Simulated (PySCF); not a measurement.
Compound: [NiH(CO)3]-, C3HNiO3 (charge -1 and singlet state).
Bonds: Ni1–C3, Ni1–C5, Ni1–C7, C3–O4, C5–O6, C7–O8. Hydrogens: H2 on Ni1.

The calculation used PBE0-D3(BJ)/def2-SVP geometry optimisation, gas phase in PySCF.

Question: How far are the bound atoms from Ni1?

Answer: 4 atoms: H2 1.551 Å, C3 1.754 Å, C7 1.754 Å, C5 1.755 Å. The nearest atom not counted as bound is O4, at 2.91 Å (others tie with it).

Question: List the angles at Ni1.

Answer: 
```json
{"angle": "C3–Ni1–C5", "degrees": "117.1", "distance of the outer atoms (Å)": "2.99"}
{"angle": "C5–Ni1–C7", "degrees": "117.1", "distance of the outer atoms (Å)": "2.99"}
{"angle": "C3–Ni1–C7", "degrees": "116.5", "distance of the outer atoms (Å)": "2.98"}
{"angle": "H2–Ni1–C7", "degrees": "100.4", "distance of the outer atoms (Å)": "2.54"}
{"angle": "H2–Ni1–C3", "degrees": "100.4", "distance of the outer atoms (Å)": "2.54"}
{"angle": "H2–Ni1–C5", "degrees": "100.0", "distance of the outer atoms (Å)": "2.54"}
```

Question: What is the shape at Ni1?

Answer: Distorted tetrahedral: angles from 100.0° to 117.1°; τ4 = (360° − α − β)/141° = 0.89 with α and β the two widest (0 for a square, 1 for a tetrahedron).

Question: What are the other bond lengths?

Answer: C3–O4, C5–O6, C7–O8 1.160 Å.

Question: Give some angles away from the centre.

Answer: Ni1–C3–O4 174.6°, Ni1–C5–O6 174.3°.

Point group: C3v (every atom within 0.08 Å of its image). Charge -1, singlet. PBE0-D3(BJ)/def2-SVP frequencies: not computed here.

The PBE0-D3(BJ)/def2-SVP geometry optimisation behind this (8 atoms in its input) took 58 s on one thread of Arm Neoverse V2, with a peak memory of 0.47 GiB. The host was shared with other jobs, which can slow a run.
